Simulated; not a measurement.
The neptunium ion Np42+, 51 electrons, occupied as [Kr] 4d10 4f5 (the NIST ground configuration).

Method: Dirac Kohn-Sham, PBE, spin-unpolarised, spherical densities, point nucleus; open shells are shared between the two j in proportion to 2j + 1; computed with a radial shooting solver on a logarithmic mesh with Libxc functionals.

Energy parts (eV):
| part | energy |
|---|---|
| total | -757054.58 |
| kinetic | 940939.71 |
| electron-nucleus | -1872670.92 |
| Hartree | 186027.11 |
| exchange-correlation | -11350.47 |

Orbitals (lengths in bohr, moments of r in powers of bohr; <r^-3> diverges for s and p1/2):
orbital     occ.  eigenvalue (eV)  <r^-3>
1s1/2          2        -120683.4       -
2s1/2          2        -24040.16       -
2p1/2          2        -23245.00       -
2p3/2          4        -19201.34   36760
3s1/2          2        -7361.311       -
3p1/2          2        -7004.476       -
3p3/2          4        -6060.371    9281
3d3/2          4        -5505.314    1650
3d5/2          6        -5314.682    1263
4s1/2          2        -3022.564       -
4p1/2          2        -2861.876       -
4p3/2          4        -2583.236    2819
4d3/2          4        -2332.577   488.6
4d5/2          6        -2278.185   367.3
4f5/2    2.14286        -1965.323   98.00
4f7/2    2.85714        -1949.301   92.15

The highest occupied level is 4f7/2 at -1949.3 eV. Summed over all electrons, <r^2> = 3.063 bohr^2, which gives a Langevin (diamagnetic) susceptibility term of -2.43 x 10^-6 cm^3/mol.

Run time: the run behind this needed 0.14 s of wall time on one thread (processor not recorded).
